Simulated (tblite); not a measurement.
Compound: C6H9PS.
SMILES with atom numbers: `[CH2:1]=[CH:2][C:3]1=[CH:4][CH2:5][P@H:6](=[S:7])[CH2:8]1` (hydrogens: H9, H10 on C1; H11 on C2; H12 on C4; H13, H14 on C5; H15 on P6; H16, H17 on C8)

Computed with GFN2-xTB (tblite), gas phase: L-BFGS steps from a force-field or distance-geometry start until the largest atomic force falls under 0.01 eV/Å.

Step 5: E = -630.7517 eV
```
atom  x, y, z in Å  |  force x, y, z in eV/Å
C1      2.8056    0.6114   -0.1677    0.003  -0.022   0.000
C2      1.8031    0.4913    0.6946   -0.050   0.072   0.011
C3      0.4392    0.1268    0.3738   -0.147  -0.050  -0.037
C4     -0.5135   -0.0193    1.3006   -0.032   0.078  -0.102
C5     -1.8807   -0.4215    0.8517   -0.080  -0.028  -0.035
P6     -1.8313   -0.3121   -0.9992    0.071  -0.051   0.040
S7     -2.6660   -1.7103   -2.0417    0.063   0.087   0.081
C8      0.0129   -0.1440   -1.0481    0.005  -0.022  -0.077
H9      2.7022    0.4227   -1.2213   -0.039  -0.009  -0.040
H10     3.7844    0.8993    0.1686    0.082   0.007  -0.012
H11     1.9786    0.6925    1.7431    0.002  -0.015   0.032
H12    -0.3345    0.1269    2.3548   -0.001  -0.004  -0.012
H13    -2.6753    0.1888    1.2901    0.029   0.017  -0.017
H14    -2.0876   -1.4647    1.1156   -0.028  -0.052   0.021
H15    -2.2981    0.9841   -1.2755    0.108  -0.036   0.108
H16     0.3311    0.6363   -1.7436   -0.005   0.018   0.028
H17     0.4228   -1.0961   -1.4058    0.017   0.010   0.009
```

Step 6: E = -630.7540 eV
```
atom  x, y, z in Å  |  force x, y, z in eV/Å
C1      2.8057    0.6110   -0.1673    0.002  -0.014  -0.005
C2      1.8015    0.4925    0.6946   -0.026   0.060   0.002
C3      0.4360    0.1263    0.3719    0.022   0.006  -0.040
C4     -0.5146   -0.0171    1.2982   -0.115   0.041   0.040
C5     -1.8830   -0.4220    0.8501   -0.014  -0.008   0.013
P6     -1.8296   -0.3151   -0.9982    0.026  -0.009  -0.007
S7     -2.6661   -1.7110   -2.0418    0.064   0.080   0.079
C8      0.0128   -0.1435   -1.0503   -0.018  -0.023  -0.022
H9      2.7011    0.4224   -1.2225   -0.029   0.001   0.015
H10     3.7871    0.8995    0.1677    0.009  -0.015  -0.027
H11     1.9785    0.6923    1.7447   -0.019  -0.022  -0.020
H12    -0.3340    0.1270    2.3554   -0.019  -0.010  -0.104
H13    -2.6751    0.1889    1.2910    0.010   0.022  -0.029
H14    -2.0888   -1.4642    1.1151   -0.030  -0.078   0.035
H15    -2.2928    0.9828   -1.2704    0.094  -0.032   0.094
H16     0.3325    0.6365   -1.7429   -0.005   0.046  -0.005
H17     0.4221   -1.0942   -1.4055    0.051  -0.046  -0.018
```

Step 7: E = -630.7557 eV
```
atom  x, y, z in Å  |  force x, y, z in eV/Å
C1      2.8055    0.6103   -0.1668    0.028   0.002  -0.025
C2      1.7997    0.4946    0.6943   -0.016   0.036   0.012
C3      0.4343    0.1259    0.3692   -0.001   0.034   0.091
C4     -0.5179   -0.0148    1.2973   -0.008   0.019  -0.043
C5     -1.8851   -0.4230    0.8491    0.014  -0.013   0.049
P6     -1.8274   -0.3169   -0.9970    0.000   0.028  -0.014
S7     -2.6649   -1.7098   -2.0402    0.037   0.034   0.044
C8      0.0125   -0.1438   -1.0523   -0.002  -0.019   0.008
H9      2.6997    0.4222   -1.2233   -0.021   0.007   0.055
H10     3.7893    0.8995    0.1667   -0.056  -0.035  -0.038
H11     1.9782    0.6918    1.7458   -0.038  -0.021  -0.056
H12    -0.3342    0.1269    2.3540   -0.027   0.000  -0.098
H13    -2.6747    0.1896    1.2909   -0.016   0.020  -0.036
H14    -2.0901   -1.4653    1.1156   -0.030  -0.066   0.036
H15    -2.2877    0.9814   -1.2653    0.078  -0.008   0.079
H16     0.3330    0.6375   -1.7423   -0.009   0.049  -0.024
H17     0.4226   -1.0939   -1.4056    0.064  -0.067  -0.037
```

**Question.** Estimate the geometry and energy of step 8. (The exact step hangs on the optimiser's Hessian estimate; all steps are aligned on step 7, rigid shifts and turns removed.)

**Answer.** E = -630.7574 eV, largest force 0.097 eV/Å
```
atom  x, y, z in Å  |  force x, y, z in eV/Å
C1      2.8055    0.6097   -0.1665   -0.004   0.009  -0.020
C2      1.7980    0.4972    0.6938    0.003   0.005  -0.001
C3      0.4322    0.1261    0.3686    0.062   0.060   0.044
C4     -0.5206   -0.0123    1.2951   -0.002  -0.019  -0.002
C5     -1.8870   -0.4245    0.8490    0.029  -0.024   0.051
P6     -1.8251   -0.3179   -0.9958   -0.005   0.040   0.005
S7     -2.6630   -1.7080   -2.0379    0.002  -0.020  -0.003
C8      0.0124   -0.1446   -1.0541    0.035  -0.013   0.034
H9      2.6980    0.4220   -1.2232   -0.016   0.008   0.059
H10     3.7904    0.8988    0.1651   -0.075  -0.041  -0.034
H11     1.9773    0.6909    1.7458   -0.043  -0.010  -0.056
H12    -0.3348    0.1268    2.3511   -0.031   0.012  -0.074
H13    -2.6747    0.1906    1.2901   -0.033   0.012  -0.037
H14    -2.0918   -1.4675    1.1167   -0.022  -0.032   0.034
H15    -2.2815    0.9800   -1.2592    0.054   0.034   0.060
H16     0.3333    0.6392   -1.7422   -0.016   0.028  -0.022
H17     0.4244   -1.0947   -1.4063    0.061  -0.049  -0.038
```

The energy changes by -0.0017 eV. The first-order estimate −F·Δx gives -0.0024 eV and the mean of the old and new forces, exact on a quadratic surface, -0.0017 eV. The step makes an angle of 52° with the force vector and moves no atom by more than 0.009 Å.

The cost below is that of the whole relaxation. Hardware: one thread of an Intel Xeon Platinum 8259CL at 2.50 GHz, on a shared host. Cost: 1.2 s of wall time.
